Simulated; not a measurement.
Species: Al I. Configuration: [Ne] 3s2 3p1.

Calculated with a radial shooting solver on a logarithmic mesh with Libxc functionals: non-relativistic Kohn-Sham, B86b exchange with PBE correlation, spin-polarised, spherical densities, point nucleus; open shells are filled with parallel spins first.

Energy parts (hartree):
total: -242.35026
kinetic: 241.95705
electron-nucleus: -578.65993
Hartree: 112.87491
exchange-correlation: -18.52229

Orbitals (lengths in bohr, moments of r in powers of bohr; <r^-3> diverges for s and p1/2):
| orbital | occ. | eigenvalue (hartree) | <r^4> | <r^-3> | <1/r> | <r> |
|---|---|---|---|---|---|---|
| 1s up | 1 | -55.43077 | 0.0009899 | - | 12.58 | 0.1205 |
| 1s down | 1 | -55.42911 | 0.0009898 | - | 12.58 | 0.1205 |
| 2s up | 1 | -3.95861 | 0.4204 | - | 2.330 | 0.6278 |
| 2s down | 1 | -3.95656 | 0.4201 | - | 2.329 | 0.6278 |
| 2p up | 3 | -2.56095 | 0.4946 | 35.51 | 2.207 | 0.6038 |
| 2p down | 3 | -2.55833 | 0.4931 | 35.50 | 2.207 | 0.6038 |
| 3s up | 1 | -0.29560 | 99.38 | - | 0.5254 | 2.552 |
| 3s down | 1 | -0.26769 | 99.19 | - | 0.5321 | 2.536 |
| 3p up | 1 | -0.11134 | 368.3 | 1.349 | 0.3927 | 3.392 |
| 3p down | 0 | -0.08235 | 419.8 | 1.353 | 0.3894 | 3.457 |

The highest occupied level is 3p up at -3.030 eV. Summed over all electrons, <r^2> = 32.68 bohr^2, which gives a Langevin (diamagnetic) susceptibility term of -25.9 x 10^-6 cm^3/mol.

Timing: the calculation behind this took 0.11 s of wall time on one thread (processor not recorded).
